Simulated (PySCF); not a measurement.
From one molecule to another.

First species: C₅H₁₅NSi₂.
SMILES: `CN(C)[Si@H]1CCC[SiH2]1`

Second species: C4H5OP3.
Numbering: `[CH3:1][O:2][c:3]1[p:4][cH:5][p:6][cH:7][p:8]1` (hydrogens: H9, H10, H11 on C1; H12 on C5; H13 on C7)

Levels: CAM-B3LYP/def2-SVPD for HOMO energy, LUMO energy, HOMO–LUMO gap and static isotropic polarisability; TDDFT CAM-B3LYP/def2-SVPD for lowest singlet excitation; TDA CAM-B3LYP/def2-SVPD for lowest triplet excitation (Tamm–Dancoff); ΔSCF CAM-B3LYP/def2-SVPD for vertical ionisation energy. Geometries: PBE0-D3(BJ)/def2-SVP. Each structure is a single optimised conformer of the isolated species, non-relativistic unless stated. Electronic properties by PySCF.

The conformers computed, where there is a choice (atom-mapped SMILES and torsion angles):
- `[CH3:1][O:2][c:3]1[p:4][cH:5][p:6][cH:7][p:8]1`: C1–O2–C3–P4 180°

The conformers of `CN(C)[Si@H]1CCC[SiH2]1` aren't listed.

**Question.** Which of the two has the higher vertical ionisation energy, and by how much?

**Answer.** The second: 8.32 eV against 8.07 eV, a difference of 0.25 eV.

**Question.** Which has the higher static isotropic polarisability?

**Answer.** The second: 129.8 au against 122.6 au, a difference of 7.2 au.

**Question.** Which of the two has the higher HOMO energy, and by how much?

**Answer.** The first: -7.56 eV against -7.74 eV, a difference of 0.18 eV.

**Question.** Which has the higher HOMO–LUMO gap?

**Answer.** The first: 8.59 eV against 6.32 eV, a difference of 2.27 eV.

**Question.** Which of the two has the higher LUMO energy, and by how much?

**Answer.** The first: 1.03 eV against -1.42 eV, a difference of 2.45 eV.

**Question.** Which of the two has the higher S1 energy, and by how much?

**Answer.** The first: 5.61 eV against 3.48 eV, a difference of 2.13 eV.

**Question.** Which has the higher T1 energy?

**Answer.** The first: 5.34 eV against 2.43 eV, a difference of 2.91 eV.

On the first: The ΔSCF ionisation energy exceeds −ε(HOMO) by 0.51 eV with CAM-B3LYP. The principal polarisabilities are 104.7, 124.6 and 138.4 au; their mean is the isotropic value.

On the second: The polarisability is 19.23 Å³ as a volume (1 au = 0.148185 Å³), or 1.58 au for each of the 82 electrons. In wavenumbers S1 is 28100 cm⁻¹ (1 eV = 8065.54 cm⁻¹).

Time and hardware: of two timed runs behind this (TDDFT CAM-B3LYP/def2-SVPD; inputs of 13 to 23 atoms), the shorter needed 6 min of wall time and the longer 8.6 min, on one thread of Arm Neoverse N1 or Arm Neoverse V1. The hosts were shared, so the times are rough.
